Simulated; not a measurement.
Molecular dynamics of C₂H₃OSi, charge -1

The input (input.yaml):

```yaml
crystal:
  periodic: [false, false, false]
  atoms:
    - { symbol: O, position_ang: [-1.482492, 0.398831, -1.246155] }
    - { symbol: C, position_ang: [-0.909554, 0.689081, -0.021415] }
    - { symbol: C, position_ang: [0.338646, 0.1326, 0.343291] }
    - { symbol: Si, position_ang: [1.021223, -1.406719, -0.394847] }
    - { symbol: H, position_ang: [-2.048795, 1.059654, -0.472705] }
    - { symbol: H, position_ang: [0.782445, 0.577527, 1.257872] }
    - { symbol: H, position_ang: [2.298526, -1.450974, 0.533949] }
total_charge: -1
basis:
  gaussian: { orbitals: def2-SVP }
hamiltonian:
  xc: pbe
md:
  timestep: 0.5
  n_steps: 200
  ensemble: nve
  temperature: 100.0
  initial_velocities: maxwell_boltzmann
  seed: 11343
```

Command:

```bash
$ dft run input.yaml --threads 1 --pin off --max-ram 2048MiB --backend cpu --events-out ev --progress --plain --runs-dir out
```

It starts at the highest image of a converged band. Of that band: Neighbouring images differ by up to 1.5 eV, so the band resolves the path poorly. A vibrational analysis at the climbing image gives one clearly imaginary mode, 1641i cm⁻¹: a first-order saddle point.

Output, in part (one step line in 3, the closing report, with atoms numbered from 0):

```
md step     0: t =     0.00 fs  T =   100.0 K  F+E_penalty+E_count = -12028.98697765 eV  E_kin = 0.064630 eV  conserved = -12028.92234765 eV  (47 SCF iters)
md step     3: t =     1.50 fs  T =    92.3 K  F+E_penalty+E_count = -12028.98195781 eV  E_kin = 0.059645 eV  conserved = -12028.92231286 eV  (34 SCF iters)
md step     6: t =     3.00 fs  T =    75.6 K  F+E_penalty+E_count = -12028.97115525 eV  E_kin = 0.048885 eV  conserved = -12028.92227026 eV  (34 SCF iters)
md step     9: t =     4.50 fs  T =    58.4 K  F+E_penalty+E_count = -12028.95999337 eV  E_kin = 0.037722 eV  conserved = -12028.92227087 eV  (33 SCF iters)
md step    12: t =     6.00 fs  T =    41.7 K  F+E_penalty+E_count = -12028.94921521 eV  E_kin = 0.026957 eV  conserved = -12028.92225846 eV  (34 SCF iters)
md step    15: t =     7.50 fs  T =    28.6 K  F+E_penalty+E_count = -12028.94071515 eV  E_kin = 0.018490 eV  conserved = -12028.92222544 eV  (25 SCF iters)
md step    18: t =     9.00 fs  T =    25.1 K  F+E_penalty+E_count = -12028.93846045 eV  E_kin = 0.016230 eV  conserved = -12028.92223051 eV  (25 SCF iters)
md step    21: t =    10.50 fs  T =    30.1 K  F+E_penalty+E_count = -12028.94171765 eV  E_kin = 0.019446 eV  conserved = -12028.92227179 eV  (33 SCF iters)
md step    24: t =    12.00 fs  T =    35.8 K  F+E_penalty+E_count = -12028.94544114 eV  E_kin = 0.023158 eV  conserved = -12028.92228294 eV  (35 SCF iters)
md step    27: t =    13.50 fs  T =    39.9 K  F+E_penalty+E_count = -12028.94806297 eV  E_kin = 0.025798 eV  conserved = -12028.92226483 eV  (34 SCF iters)
md step    30: t =    15.00 fs  T =    45.1 K  F+E_penalty+E_count = -12028.95142040 eV  E_kin = 0.029146 eV  conserved = -12028.92227439 eV  (34 SCF iters)
md step    33: t =    16.50 fs  T =    50.2 K  F+E_penalty+E_count = -12028.95469183 eV  E_kin = 0.032419 eV  conserved = -12028.92227278 eV  (34 SCF iters)
md step    36: t =    18.00 fs  T =    56.5 K  F+E_penalty+E_count = -12028.95874003 eV  E_kin = 0.036530 eV  conserved = -12028.92221036 eV  (34 SCF iters)
md step    39: t =    19.50 fs  T =    77.3 K  F+E_penalty+E_count = -12028.97207253 eV  E_kin = 0.049953 eV  conserved = -12028.92211977 eV  (33 SCF iters)
md step    42: t =    21.00 fs  T =   132.5 K  F+E_penalty+E_count = -12029.00766066 eV  E_kin = 0.085641 eV  conserved = -12028.92201960 eV  (33 SCF iters)
md step    45: t =    22.50 fs  T =   245.8 K  F+E_penalty+E_count = -12029.08077762 eV  E_kin = 0.158852 eV  conserved = -12028.92192584 eV  (33 SCF iters)
md step    48: t =    24.00 fs  T =   439.5 K  F+E_penalty+E_count = -12029.20607414 eV  E_kin = 0.284025 eV  conserved = -12028.92204872 eV  (32 SCF iters)
md step    51: t =    25.50 fs  T =   700.5 K  F+E_penalty+E_count = -12029.37518993 eV  E_kin = 0.452759 eV  conserved = -12028.92243141 eV  (34 SCF iters)
md step    54: t =    27.00 fs  T =   970.3 K  F+E_penalty+E_count = -12029.55012743 eV  E_kin = 0.627125 eV  conserved = -12028.92300245 eV  (33 SCF iters)
md step    57: t =    28.50 fs  T =  1132.4 K  F+E_penalty+E_count = -12029.65577432 eV  E_kin = 0.731893 eV  conserved = -12028.92388133 eV  (47 SCF iters)
md step    60: t =    30.00 fs  T =  1072.6 K  F+E_penalty+E_count = -12029.61651075 eV  E_kin = 0.693218 eV  conserved = -12028.92329298 eV  (34 SCF iters)
md step    63: t =    31.50 fs  T =   920.0 K  F+E_penalty+E_count = -12029.51709236 eV  E_kin = 0.594569 eV  conserved = -12028.92252370 eV  (34 SCF iters)
md step    66: t =    33.00 fs  T =   831.4 K  F+E_penalty+E_count = -12029.46005847 eV  E_kin = 0.537349 eV  conserved = -12028.92270987 eV  (33 SCF iters)
md step    69: t =    34.50 fs  T =   762.2 K  F+E_penalty+E_count = -12029.41578652 eV  E_kin = 0.492582 eV  conserved = -12028.92320418 eV  (33 SCF iters)
md step    72: t =    36.00 fs  T =   625.9 K  F+E_penalty+E_count = -12029.32661998 eV  E_kin = 0.404494 eV  conserved = -12028.92212552 eV  (34 SCF iters)
md step    75: t =    37.50 fs  T =   579.2 K  F+E_penalty+E_count = -12029.29657829 eV  E_kin = 0.374348 eV  conserved = -12028.92223045 eV  (34 SCF iters)
md step    78: t =    39.00 fs  T =   616.1 K  F+E_penalty+E_count = -12029.32102795 eV  E_kin = 0.398188 eV  conserved = -12028.92284014 eV  (34 SCF iters)
md step    81: t =    40.50 fs  T =   633.4 K  F+E_penalty+E_count = -12029.33165108 eV  E_kin = 0.409354 eV  conserved = -12028.92229702 eV  (34 SCF iters)
md step    84: t =    42.00 fs  T =   708.3 K  F+E_penalty+E_count = -12029.38023900 eV  E_kin = 0.457772 eV  conserved = -12028.92246719 eV  (34 SCF iters)
md step    87: t =    43.50 fs  T =   809.8 K  F+E_penalty+E_count = -12029.44653488 eV  E_kin = 0.523365 eV  conserved = -12028.92316965 eV  (34 SCF iters)
md step    90: t =    45.00 fs  T =   810.6 K  F+E_penalty+E_count = -12029.44692280 eV  E_kin = 0.523872 eV  conserved = -12028.92305105 eV  (33 SCF iters)
md step    93: t =    46.50 fs  T =   713.8 K  F+E_penalty+E_count = -12029.38417046 eV  E_kin = 0.461301 eV  conserved = -12028.92286931 eV  (33 SCF iters)
md step    96: t =    48.00 fs  T =   560.2 K  F+E_penalty+E_count = -12029.28480581 eV  E_kin = 0.362040 eV  conserved = -12028.92276573 eV  (33 SCF iters)
md step    99: t =    49.50 fs  T =   396.9 K  F+E_penalty+E_count = -12029.17863469 eV  E_kin = 0.256545 eV  conserved = -12028.92209003 eV  (32 SCF iters)
md step   102: t =    51.00 fs  T =   349.6 K  F+E_penalty+E_count = -12029.14794327 eV  E_kin = 0.225939 eV  conserved = -12028.92200441 eV  (33 SCF iters)
md step   105: t =    52.50 fs  T =   439.4 K  F+E_penalty+E_count = -12029.20644608 eV  E_kin = 0.283953 eV  conserved = -12028.92249295 eV  (33 SCF iters)
md step   108: t =    54.00 fs  T =   585.2 K  F+E_penalty+E_count = -12029.30068368 eV  E_kin = 0.378186 eV  conserved = -12028.92249799 eV  (33 SCF iters)
md step   111: t =    55.50 fs  T =   773.9 K  F+E_penalty+E_count = -12029.42289814 eV  E_kin = 0.500142 eV  conserved = -12028.92275650 eV  (33 SCF iters)
md step   114: t =    57.00 fs  T =   945.7 K  F+E_penalty+E_count = -12029.53458858 eV  E_kin = 0.611223 eV  conserved = -12028.92336512 eV  (33 SCF iters)
md step   117: t =    58.50 fs  T =  1007.4 K  F+E_penalty+E_count = -12029.57393338 eV  E_kin = 0.651058 eV  conserved = -12028.92287500 eV  (33 SCF iters)
md step   120: t =    60.00 fs  T =  1035.1 K  F+E_penalty+E_count = -12029.59178053 eV  E_kin = 0.669007 eV  conserved = -12028.92277305 eV  (32 SCF iters)
md step   123: t =    61.50 fs  T =  1045.4 K  F+E_penalty+E_count = -12029.59895581 eV  E_kin = 0.675611 eV  conserved = -12028.92334477 eV  (34 SCF iters)
md step   126: t =    63.00 fs  T =   936.0 K  F+E_penalty+E_count = -12029.52803372 eV  E_kin = 0.604946 eV  conserved = -12028.92308792 eV  (34 SCF iters)
md step   129: t =    64.50 fs  T =   759.4 K  F+E_penalty+E_count = -12029.41298063 eV  E_kin = 0.490779 eV  conserved = -12028.92220196 eV  (34 SCF iters)
md step   132: t =    66.00 fs  T =   650.4 K  F+E_penalty+E_count = -12029.34313891 eV  E_kin = 0.420380 eV  conserved = -12028.92275867 eV  (33 SCF iters)
md step   135: t =    67.50 fs  T =   542.8 K  F+E_penalty+E_count = -12029.27323536 eV  E_kin = 0.350825 eV  conserved = -12028.92241078 eV  (34 SCF iters)
md step   138: t =    69.00 fs  T =   485.0 K  F+E_penalty+E_count = -12029.23545069 eV  E_kin = 0.313440 eV  conserved = -12028.92201048 eV  (34 SCF iters)
md step   141: t =    70.50 fs  T =   547.2 K  F+E_penalty+E_count = -12029.27617354 eV  E_kin = 0.353664 eV  conserved = -12028.92250963 eV  (33 SCF iters)
md step   144: t =    72.00 fs  T =   638.7 K  F+E_penalty+E_count = -12029.33562248 eV  E_kin = 0.412768 eV  conserved = -12028.92285444 eV  (43 SCF iters)
md step   147: t =    73.50 fs  T =   689.7 K  F+E_penalty+E_count = -12029.36828348 eV  E_kin = 0.445747 eV  conserved = -12028.92253643 eV  (33 SCF iters)
md step   150: t =    75.00 fs  T =   729.7 K  F+E_penalty+E_count = -12029.39450006 eV  E_kin = 0.471626 eV  conserved = -12028.92287431 eV  (32 SCF iters)
md step   153: t =    76.50 fs  T =   723.0 K  F+E_penalty+E_count = -12029.38993543 eV  E_kin = 0.467262 eV  conserved = -12028.92267372 eV  (33 SCF iters)
md step   156: t =    78.00 fs  T =   700.1 K  F+E_penalty+E_count = -12029.37501059 eV  E_kin = 0.452445 eV  conserved = -12028.92256511 eV  (32 SCF iters)
md step   159: t =    79.50 fs  T =   678.8 K  F+E_penalty+E_count = -12029.36165412 eV  E_kin = 0.438694 eV  conserved = -12028.92296030 eV  (33 SCF iters)
md step   162: t =    81.00 fs  T =   595.9 K  F+E_penalty+E_count = -12029.30802771 eV  E_kin = 0.385119 eV  conserved = -12028.92290912 eV  (33 SCF iters)
md step   165: t =    82.50 fs  T =   476.2 K  F+E_penalty+E_count = -12029.23007211 eV  E_kin = 0.307781 eV  conserved = -12028.92229148 eV  (33 SCF iters)
md step   168: t =    84.00 fs  T =   431.3 K  F+E_penalty+E_count = -12029.20114659 eV  E_kin = 0.278764 eV  conserved = -12028.92238272 eV  (33 SCF iters)
md step   171: t =    85.50 fs  T =   477.1 K  F+E_penalty+E_count = -12029.23045999 eV  E_kin = 0.308332 eV  conserved = -12028.92212752 eV  (49 SCF iters)
md step   174: t =    87.00 fs  T =   661.4 K  F+E_penalty+E_count = -12029.34960042 eV  E_kin = 0.427452 eV  conserved = -12028.92214889 eV  (33 SCF iters)
md step   177: t =    88.50 fs  T =   971.3 K  F+E_penalty+E_count = -12029.55084495 eV  E_kin = 0.627720 eV  conserved = -12028.92312502 eV  (33 SCF iters)
md step   180: t =    90.00 fs  T =  1212.5 K  F+E_penalty+E_count = -12029.70743357 eV  E_kin = 0.783666 eV  conserved = -12028.92376786 eV  (32 SCF iters)
md step   183: t =    91.50 fs  T =  1240.6 K  F+E_penalty+E_count = -12029.72509419 eV  E_kin = 0.801783 eV  conserved = -12028.92331099 eV  (33 SCF iters)
md step   186: t =    93.00 fs  T =  1103.2 K  F+E_penalty+E_count = -12029.63600625 eV  E_kin = 0.712968 eV  conserved = -12028.92303821 eV  (34 SCF iters)
md step   189: t =    94.50 fs  T =   867.0 K  F+E_penalty+E_count = -12029.48293555 eV  E_kin = 0.560342 eV  conserved = -12028.92259372 eV  (34 SCF iters)
md step   192: t =    96.00 fs  T =   627.3 K  F+E_penalty+E_count = -12029.32753303 eV  E_kin = 0.405436 eV  conserved = -12028.92209673 eV  (34 SCF iters)
md step   195: t =    97.50 fs  T =   480.4 K  F+E_penalty+E_count = -12029.23266825 eV  E_kin = 0.310509 eV  conserved = -12028.92215910 eV  (33 SCF iters)
md step   198: t =    99.00 fs  T =   422.1 K  F+E_penalty+E_count = -12029.19508307 eV  E_kin = 0.272785 eV  conserved = -12028.92229808 eV  (33 SCF iters)
md step   200: t =   100.00 fs  T =   420.3 K  F+E_penalty+E_count = -12029.19376051 eV  E_kin = 0.271656 eV  conserved = -12028.92210479 eV  (31 SCF iters)
Total energy: -12029.19379207 eV, -442.0647181780 hartree
Atom 0 at    -1.344675     0.343899    -1.166957 Å, force     1.324251    -0.657710    -0.909222 eV/Å
Atom 1 at    -1.026644     0.778726     0.079344 Å, force     2.520683    -1.460952     0.358497 eV/Å
Atom 2 at     0.409432     0.176227     0.339119 Å, force    -3.466355     1.241601    -0.682831 eV/Å
Atom 3 at     0.974804    -1.414197    -0.449178 Å, force     0.317406     0.972501     1.161149 eV/Å
Atom 4 at    -2.253537     0.378096    -1.462123 Å, force    -1.149139     0.631729     0.504845 eV/Å
Atom 5 at     0.775799     0.696858     1.248678 Å, force     0.464176    -0.303311     0.030555 eV/Å
Atom 6 at     2.167562    -1.396563     0.638398 Å, force    -0.011021    -0.423858    -0.462993 eV/Å
Dipole moment:    -0.545368     0.159002    -0.430425 e Å
```

The run went to its last step. The conserved energy stayed within 0.22 meV per atom of its start (net change 0.035 meV per atom), so the integration is sound. The system heated up, since it started high on the potential surface and ran downhill. A run of 0.1 ps of so small a system gives no equilibrium averages. The orbitals stay closed-shell, which can raise the energy where a bond breaks towards radicals; this wasn't checked here. Limits of this set-up: an anion without diffuse functions, the dipole of an ion depends on the origin.

The step under study would form O1–H5 and break C2–H5. These pairs go: O1–H5 1.16 → 0.96 Å, C2–H5 1.28 → 2.01 Å. In the last frame they stand as after the step (other bonds may differ from the relaxed reactants and products). It ends as one piece, C2H3OSi (total charge -1). Pairs count as bonded within 1.25 times the sum of covalent radii (0.12 Å more for H–H).

Last frame:

```xyz
7
Properties=species:S:1:pos:R:3
O -1.345 0.344 -1.167
C -1.027 0.779 0.079
C 0.409 0.176 0.339
Si 0.975 -1.414 -0.449
H -2.253 0.378 -1.462
H 0.776 0.697 1.249
H 2.168 -1.397 0.638
```

Time of the run: 4.8 min on 1 thread of Arm Neoverse V2 (shared host), peak memory 0.14 GiB.
